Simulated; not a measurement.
All-electron atom: neutral uranium in [Rn] 5f3 6d1 7s2. All-electron calculation, scalar-relativistic Kohn-Sham, PBEsol, spin-polarised, spherical densities, finite nucleus; open shells are filled with parallel spins first (spin-orbit coupling, left out, can overturn this in heavy ions); Fermi nuclear charge, rms radius 5.8571 fm. Program: a radial shooting solver on a logarithmic mesh with Libxc functionals.

Unscreened Slater integrals over Kohn-Sham orbitals (eV). They are taken over the spin-up orbitals.

\begin{tabular}{lr}
integral & value \\ \hline
F0(6d,6d) & 7.7879 \\
F2(6d,6d) & 3.9653 \\
F4(6d,6d) & 2.5842 \\
F0(6d,5f) & 9.7662 \\
F2(6d,5f) & 3.2291 \\
F4(6d,5f) & 1.7468 \\
G1(6d,5f) & 2.2189 \\
G3(6d,5f) & 1.5518 \\
G5(6d,5f) & 1.1391 \\
F0(6d,7s) & 6.7377 \\
G2(6d,7s) & 2.6925 \\
F0(6d,6p) & 9.5016 \\
F2(6d,6p) & 4.1431 \\
G1(6d,6p) & 4.2620 \\
G3(6d,6p) & 2.6532 \\
F0(5f,5f) & 16.887 \\
F2(5f,5f) & 8.1882 \\
F4(5f,5f) & 5.2693 \\
F6(5f,5f) & 3.8399 \\
F0(5f,7s) & 7.7352 \\
G3(5f,7s) & 0.57519 \\
F0(5f,6p) & 14.618 \\
F2(5f,6p) & 6.7724 \\
G2(5f,6p) & 4.9669 \\
G4(5f,6p) & 3.5766 \\
F0(7s,7s) & 6.1590 \\
F0(7s,6p) & 7.5872 \\
G1(7s,6p) & 0.71680 \\
F0(6p,6p) & 13.490 \\
F2(6p,6p) & 7.3596 \\
\end{tabular}

Derived for the open shells (J is the average intra-shell exchange parameter used in DFT+U). 5f: F4/F2 = 0.644, F6/F2 = 0.469, J = (286 F2 + 195 F4 + 250 F6)/6435 = 0.6728 eV. 6d: Racah B = F2/49 - 5 F4/441 = 0.05162 eV, C = 35 F4/441 = 0.2051 eV, C/B = 3.97, F4/F2 = 0.652, J = (F2 + F4)/14 = 0.4678 eV.

The run behind this took 0.37 s on one thread (processor not recorded).
